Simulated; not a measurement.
Consider the ligand exchange at a B–C bond: `CBC#CCC` + `BNC` → `BN(C)BC` + `C#CCC`.

Program: an electronic-structure code. Geometries: PBE0-D4/def2-TZVP. ΔE: electronic, gas phase. CBS: MP2 limit from def2 TZ/QZ plus the TZ coupled-cluster correction, frozen cores. Functionals use def2-TZVPP. B3LYP here is the variant with VWN-RPA as its local correlation; programs differ in this. One conformer a species, not always the lowest.

| level | ΔE (kcal/mol) | difference from CCSD(T)/CBS |
| --- | --- | --- |
| PBE-D4 | -4.3 | 4.4 |
| r2SCAN-D4 | -5.1 | 3.6 |
| PBE0-D4 | -5.8 | 2.9 |
| ωB97M-V | -8.1 | 0.6 |
| PBE0 | -5.1 | 3.6 |
| B3LYP | -4.7 | 4.0 |
| HF/def2-TZVPP | -7.4 | 1.3 |
| CCSD/def2-TZVPP | -8.8 | -0.1 |
| MP2/def2-QZVPP | -9.0 | -0.3 |
| SCS-MP2/def2-QZVPP | -8.8 | -0.1 |
| CCSD(T)/CBS | -8.7 | 0 |

Largest T1 diagnostic among the species: 0.012.

The D4 term adds −1.4 kcal/mol with B3LYP and −0.7 kcal/mol with PBE0; it sums over pairs of atoms, weighted by their polarisabilities, and B3LYP, whose exchange is more repulsive, gets the larger term. In def2-TZVPP, CCSD(T) changes the Hartree–Fock value by −1.3 kcal/mol (the triples alone add +0.1 kcal/mol) and MP2 changes it by −1.5 kcal/mol. From PBE to PBE0 (25 % exact exchange), in def2-TZVPP and without D4, ΔE moves by −1.7 kcal/mol.

CCSD(T)/CBS has its own doubt, a few kJ/mol and more with outer-core shells, so smaller differences from it don't rank the levels.

Wall-clock times of runs on species here (9 to 15 atoms): PBE-D4/def2-TZVPP single point (4 runs), 0.9 to 17 s each; r2SCAN-D4/def2-TZVPP single point (4 runs), 1.5 to 20 s each; PBE0-D4/def2-TZVP relaxation (4 runs), 4.7 s to 1.7 min each; CCSD(T)/def2-TZVPP single point (4 runs), 10 s to 20 min each. They ran on 4 threads of various Arm Neoverse and Intel Xeon processors. The hosts were shared, and the program was a development build.
